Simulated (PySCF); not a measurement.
A geometry optimisation, step by step.

Species: ZnMe2(bpy), C12H14N2Zn (singlet state).
Bonds: Zn1–C2, Zn1–C6, Zn1–N10, Zn1–N21, N10–C11, N10–C15, C11–C12, C12–C13, C13–C14, C14–C15, C15–C16, C16–C17, C16–N21, C17–C18, C18–C19, C19–C20, C20–N21. Hydrogens: H3, H4, H5 on C2; H7, H8, H9 on C6; H22 on C11; H23 on C12; H24 on C13; H25 on C14; H26 on C17; H27 on C18; H28 on C19; H29 on C20.

Computed by this run: PBE0-D3(BJ)/def2-SVP geometry optimisation, gas phase in PySCF; density fitting, grid level 1; the optimiser is geomeTRIC in internal coordinates, started from a GFN2-xTB structure with every atom displaced at random (about 0.03 Å). 6 of its 13 geometries are shown. The frame can shift and turn from step to step; on so coarse a grid that alone can change the energy by a few meV, and forces under 0.02 eV/Å are noise.

Step 0: E = -64028.5463 eV, largest atomic force 6.773 eV/Å
```
atom  x, y, z in Å  |  force x, y, z in eV/Å
Zn1     1.668   -0.078    1.139   -0.324   0.315   0.319
C2      0.911   -0.035    3.067    0.182   1.176  -0.604
H3     -0.217    0.048    3.061    0.921   0.153   0.150
H4      1.409    0.809    3.660   -0.843  -0.836  -0.603
H5      1.176   -0.956    3.570    0.102  -0.632   0.439
C6      3.224    0.036   -0.143    0.625  -0.812   1.460
H7      2.931   -0.085   -1.166   -0.384   0.112  -1.135
H8      3.986   -0.770    0.034   -0.425   0.302   0.035
H9      3.797    0.964   -0.019   -0.046   0.296  -0.121
N10     0.137    1.314    0.128   -1.284  -1.405  -0.998
C11     0.178    2.633    0.172    0.712  -0.317  -0.015
C12    -0.685    3.471   -0.473   -3.276   0.609  -2.281
C13    -1.809    2.904   -1.253    5.105  -2.442   3.722
C14    -1.842    1.504   -1.257    2.011   0.748   0.970
C15    -0.849    0.700   -0.598    0.354   5.331   0.898
C16    -0.840   -0.690   -0.575   -1.887  -3.071  -1.835
C17    -1.803   -1.460   -1.266   -1.108  -0.385  -0.126
C18    -1.771   -2.854   -1.190    0.788  -0.678   0.178
C19    -0.716   -3.492   -0.488   -1.710   3.065  -0.593
C20     0.134   -2.624    0.145    2.838  -1.828   0.755
N21     0.102   -1.323    0.055    1.744   0.545   1.666
H22     1.043    2.988    0.700    0.453   0.665   0.512
H23    -0.594    4.575   -0.489    0.235  -0.582   0.321
H24    -2.469    3.487   -1.760   -2.158   1.852  -1.607
H25    -2.531    0.989   -1.833   -1.802  -0.925  -1.223
H26    -2.638   -0.979   -1.809    0.457  -0.256   0.223
H27    -2.495   -3.525   -1.661   -0.224   0.477  -0.218
H28    -0.601   -4.519   -0.395    0.102  -2.200   0.083
H29     1.044   -3.073    0.674   -1.161   0.724  -0.373
```

Step 2: E = -64029.2930 eV, largest atomic force 2.944 eV/Å
```
atom  x, y, z in Å  |  force x, y, z in eV/Å
Zn1     1.627   -0.057    1.132   -0.126   0.180  -0.138
C2      0.942   -0.041    2.993    0.305  -0.881  -0.151
H3     -0.140    0.075    3.023   -0.527   0.013   0.032
H4      1.368    0.772    3.568    0.298   0.543   0.424
H5      1.194   -0.979    3.538   -0.109   0.270  -0.116
C6      3.164    0.050   -0.120   -0.120   0.074  -0.405
H7      2.843   -0.031   -1.188    0.150   0.045   0.406
H8      3.900   -0.746    0.062    0.157  -0.128  -0.026
H9      3.711    1.007   -0.012   -0.039  -0.059  -0.044
N10     0.135    1.321    0.085    0.961   0.372   0.668
C11     0.243    2.651    0.160   -0.388  -0.485  -0.093
C12    -0.679    3.481   -0.484    1.508   1.285   1.027
C13    -1.691    2.968   -1.227   -1.218   0.105  -0.733
C14    -1.747    1.595   -1.268   -1.917  -1.721  -1.425
C15    -0.842    0.760   -0.611   -0.452  -0.147  -0.364
C16    -0.893   -0.752   -0.631    0.388   0.148   0.360
C17    -1.854   -1.570   -1.263    0.926   0.851   0.541
C18    -1.713   -2.941   -1.149   -1.070  -1.056  -0.613
C19    -0.710   -3.580   -0.433    0.331   0.914   0.043
C20     0.183   -2.665    0.136    0.025  -0.019   0.170
N21     0.111   -1.331    0.060   -0.617  -0.507  -0.488
H22     1.065    3.067    0.772   -0.276  -0.248  -0.269
H23    -0.582    4.554   -0.387    0.177   0.420   0.107
H24    -2.445    3.626   -1.747    0.792  -0.788   0.497
H25    -2.569    1.141   -1.867    0.508   0.113   0.389
H26    -2.679   -1.151   -1.824   -0.215   0.131  -0.172
H27    -2.459   -3.553   -1.658   -0.154  -0.111  -0.065
H28    -0.618   -4.690   -0.340   -0.022   1.005  -0.053
H29     1.015   -3.021    0.710    0.726  -0.318   0.493
```

Step 5: E = -64029.6689 eV, largest atomic force 0.480 eV/Å
```
atom  x, y, z in Å  |  force x, y, z in eV/Å
Zn1     1.641   -0.042    1.144   -0.065   0.108  -0.033
C2      0.965   -0.051    3.027    0.008   0.045  -0.015
H3     -0.135    0.054    3.068    0.046   0.001   0.000
H4      1.393    0.775    3.625   -0.035  -0.044  -0.032
H5      1.218   -0.981    3.565    0.009  -0.035   0.019
C6      3.191    0.066   -0.114    0.034  -0.067   0.081
H7      2.874   -0.009   -1.167   -0.023  -0.001  -0.054
H8      3.941   -0.728    0.054   -0.015   0.017  -0.003
H9      3.731    1.024   -0.010    0.004   0.012   0.000
N10     0.140    1.309    0.095    0.060  -0.087   0.061
C11     0.224    2.632    0.147   -0.126  -0.096  -0.144
C12    -0.686    3.457   -0.508    0.012   0.403   0.025
C13    -1.722    2.883   -1.240    0.323  -0.298   0.194
C14    -1.795    1.496   -1.285   -0.081  -0.022  -0.053
C15    -0.843    0.729   -0.601    0.083   0.155   0.081
C16    -0.852   -0.753   -0.590   -0.060   0.048  -0.071
C17    -1.841   -1.493   -1.246   -0.082  -0.144  -0.029
C18    -1.788   -2.881   -1.186    0.184   0.186   0.088
C19    -0.743   -3.469   -0.480   -0.004  -0.435   0.044
C20     0.205   -2.670    0.150   -0.258   0.173  -0.219
N21     0.139   -1.346    0.084    0.153   0.151   0.128
H22     1.055    3.043    0.728    0.002   0.030   0.018
H23    -0.579    4.541   -0.445    0.007   0.015   0.015
H24    -2.450    3.497   -1.768   -0.072   0.066  -0.040
H25    -2.588    1.016   -1.853   -0.085  -0.047  -0.057
H26    -2.645   -0.998   -1.792    0.033  -0.020   0.031
H27    -2.547   -3.490   -1.683    0.026  -0.006   0.013
H28    -0.660   -4.552   -0.409   -0.006  -0.158   0.002
H29     1.039   -3.100    0.719   -0.073   0.052  -0.046
```

Step 7: E = -64029.6874 eV, largest atomic force 0.117 eV/Å
```
atom  x, y, z in Å  |  force x, y, z in eV/Å
Zn1     1.634   -0.036    1.138   -0.046   0.083  -0.041
C2      0.963   -0.052    3.020    0.016  -0.025   0.001
H3     -0.135    0.056    3.064   -0.003  -0.001   0.002
H4      1.392    0.768    3.621   -0.003   0.002   0.006
H5      1.215   -0.987    3.553    0.000   0.000  -0.002
C6      3.184    0.065   -0.117    0.014  -0.032   0.012
H7      2.866   -0.006   -1.172   -0.001   0.000   0.000
H8      3.930   -0.732    0.051    0.001   0.000  -0.001
H9      3.729    1.020   -0.011    0.001   0.000  -0.003
N10     0.138    1.313    0.092    0.021  -0.035   0.021
C11     0.231    2.636    0.147   -0.090  -0.042  -0.062
C12    -0.675    3.471   -0.502    0.023   0.077   0.013
C13    -1.707    2.888   -1.233   -0.023   0.007  -0.013
C14    -1.801    1.502   -1.289    0.063   0.051   0.044
C15    -0.849    0.737   -0.604    0.013  -0.077   0.011
C16    -0.861   -0.747   -0.596   -0.011   0.011  -0.003
C17    -1.843   -1.506   -1.244    0.023  -0.012   0.011
C18    -1.775   -2.893   -1.178   -0.033  -0.028  -0.014
C19    -0.736   -3.493   -0.470   -0.001   0.052  -0.006
C20     0.196   -2.661    0.144    0.020  -0.019   0.019
N21     0.132   -1.337    0.079    0.010  -0.029   0.003
H22     1.062    3.041    0.733   -0.006  -0.006  -0.005
H23    -0.569    4.555   -0.433   -0.005   0.010  -0.005
H24    -2.437    3.508   -1.758    0.005   0.009   0.004
H25    -2.601    1.030   -1.859    0.011   0.006   0.007
H26    -2.654   -1.026   -1.791    0.000  -0.007   0.001
H27    -2.533   -3.503   -1.676   -0.004  -0.001  -0.002
H28    -0.648   -4.578   -0.392   -0.001   0.009  -0.001
H29     1.033   -3.075    0.715    0.006  -0.003   0.004
```

Step 10: E = -64029.6898 eV, largest atomic force 0.046 eV/Å
```
atom  x, y, z in Å  |  force x, y, z in eV/Å
Zn1     1.629   -0.021    1.130   -0.015   0.036  -0.016
C2      0.968   -0.057    3.016   -0.001   0.001   0.004
H3     -0.130    0.051    3.068    0.004  -0.002   0.000
H4      1.400    0.755    3.628   -0.002  -0.004  -0.002
H5      1.221   -0.999    3.535    0.004  -0.004  -0.003
C6      3.186    0.063   -0.120    0.006  -0.011   0.007
H7      2.870   -0.006   -1.177    0.000  -0.002  -0.003
H8      3.921   -0.743    0.050   -0.003  -0.001   0.003
H9      3.741    1.012   -0.015    0.002  -0.001  -0.002
N10     0.138    1.316    0.089    0.001  -0.025   0.007
C11     0.229    2.639    0.138   -0.026  -0.011  -0.026
C12    -0.676    3.477   -0.508   -0.006   0.035   0.000
C13    -1.712    2.893   -1.232    0.032  -0.018   0.016
C14    -1.804    1.507   -1.283    0.003   0.007   0.004
C15    -0.852    0.738   -0.602   -0.003   0.002   0.001
C16    -0.864   -0.747   -0.593    0.008  -0.025   0.003
C17    -1.846   -1.509   -1.236   -0.036   0.018  -0.018
C18    -1.779   -2.896   -1.170    0.033   0.029   0.014
C19    -0.734   -3.490   -0.466   -0.006  -0.015   0.005
C20     0.199   -2.658    0.146    0.010  -0.002  -0.003
N21     0.132   -1.334    0.080    0.008  -0.009   0.009
H22     1.064    3.044    0.720   -0.002   0.001   0.000
H23    -0.566    4.561   -0.443   -0.002   0.002   0.000
H24    -2.445    3.511   -1.756   -0.001   0.004   0.001
H25    -2.607    1.034   -1.848   -0.003  -0.005  -0.001
H26    -2.659   -1.030   -1.781   -0.003   0.003  -0.001
H27    -2.537   -3.508   -1.665    0.001   0.004   0.001
H28    -0.642   -4.574   -0.388    0.002  -0.005   0.003
H29     1.038   -3.071    0.715   -0.003   0.001  -0.002
```

Step 12: E = -64029.6906 eV, largest atomic force under 0.02 eV/Å
```
atom  x, y, z in Å  |  force x, y, z in eV/Å
Zn1     1.626   -0.005    1.119    0.012  -0.008   0.004
C2      0.976   -0.058    3.009   -0.007   0.008   0.002
H3     -0.122    0.049    3.070    0.002  -0.002   0.001
H4      1.412    0.744    3.631    0.002  -0.002  -0.002
H5      1.232   -1.008    3.511    0.004  -0.002  -0.003
C6      3.190    0.056   -0.124   -0.001   0.006  -0.001
H7      2.880   -0.014   -1.182    0.002  -0.002  -0.001
H8      3.912   -0.761    0.055   -0.003  -0.002   0.004
H9      3.760    0.996   -0.020    0.002  -0.002  -0.001
N10     0.137    1.320    0.084   -0.011   0.003  -0.009
C11     0.227    2.644    0.129   -0.005   0.001  -0.003
C12    -0.681    3.481   -0.513   -0.003   0.009  -0.001
C13    -1.721    2.893   -1.230    0.011  -0.006   0.006
C14    -1.812    1.507   -1.277    0.002   0.004   0.002
C15    -0.856    0.740   -0.601    0.004  -0.003   0.004
C16    -0.866   -0.744   -0.589   -0.002  -0.002  -0.001
C17    -1.852   -1.507   -1.227    0.002  -0.009   0.005
C18    -1.780   -2.893   -1.159   -0.004  -0.001  -0.004
C19    -0.732   -3.486   -0.460    0.000   0.003   0.003
C20     0.204   -2.653    0.147    0.003  -0.003  -0.002
N21     0.134   -1.329    0.079   -0.005   0.008  -0.004
H22     1.064    3.051    0.705    0.000   0.002   0.000
H23    -0.573    4.565   -0.451    0.000   0.000   0.001
H24    -2.457    3.509   -1.751   -0.001   0.002   0.000
H25    -2.618    1.032   -1.837   -0.001   0.000   0.000
H26    -2.668   -1.029   -1.769    0.001  -0.002   0.001
H27    -2.540   -3.506   -1.650   -0.001  -0.001   0.000
H28    -0.639   -4.571   -0.381   -0.001  -0.002   0.000
H29     1.046   -3.064    0.712   -0.001   0.001  -0.001
```

**Question.** Summarise the path.

**Answer.** The energy falls by 110.40 kJ/mol from step 0 to step 12; nine tenths of that is first reached at step 3. It rises by more than 0.2 meV at step 5. The largest force goes from 6.773 to under 0.02 eV/Å. Among the bonds C15–C16 changes most, from 1.390 to 1.484 Å; the atoms move by 0.063 Å rms after alignment.

**Question.** Follow the three bonds and two angles with the largest change from start to end.

**Answer.** 
| step | E above end (kJ/mol) | largest force (eV/Å) | C15–C16 (Å) | C12–C13 (Å) | C13–H24 (Å) | C13–C12–H23 (°) | H3–C2–H4 (°) |
| --- | --- | --- | --- | --- | --- | --- | --- |
| 0 | 110.40 | 6.773 | 1.390 | 1.481 | 1.017 | 115.8 | 112.5 |
| 1 | 47.72 | 2.950 | 1.468 | 1.393 | 1.092 | 121.8 | 109.2 |
| 2 | 38.36 | 2.944 | 1.513 | 1.356 | 1.128 | 119.4 | 107.3 |
| 3 | 4.80 | 0.988 | 1.496 | 1.389 | 1.109 | 120.7 | 107.4 |
| 4 | 1.17 | 0.452 | 1.484 | 1.390 | 1.091 | 121.8 | 107.3 |
| 5 | 2.09 | 0.480 | 1.482 | 1.392 | 1.089 | 120.8 | 107.1 |
| 6 | 0.41 | 0.168 | 1.484 | 1.393 | 1.091 | 121.4 | 107.1 |
| 7 | 0.31 | 0.117 | 1.485 | 1.393 | 1.092 | 121.4 | 107.0 |
| 8 | 0.23 | 0.121 | 1.485 | 1.392 | 1.093 | 121.8 | 106.9 |
| 9 | 0.12 | 0.066 | 1.485 | 1.393 | 1.092 | 121.6 | 106.9 |
| 10 | 0.08 | 0.046 | 1.485 | 1.393 | 1.092 | 121.5 | 106.9 |
| 11 | 0.02 | 0.046 | 1.484 | 1.393 | 1.092 | 121.5 | 106.9 |
| 12 | 0.00 | under 0.02 | 1.484 | 1.393 | 1.092 | 121.5 | 106.9 |

What follows is the cost of the whole optimisation. On 2 threads, Intel Xeon 6975P-C (x86_64) (shared host), this took 6.4 min wall, 15 min CPU and 2.7 GiB of memory at its peak.
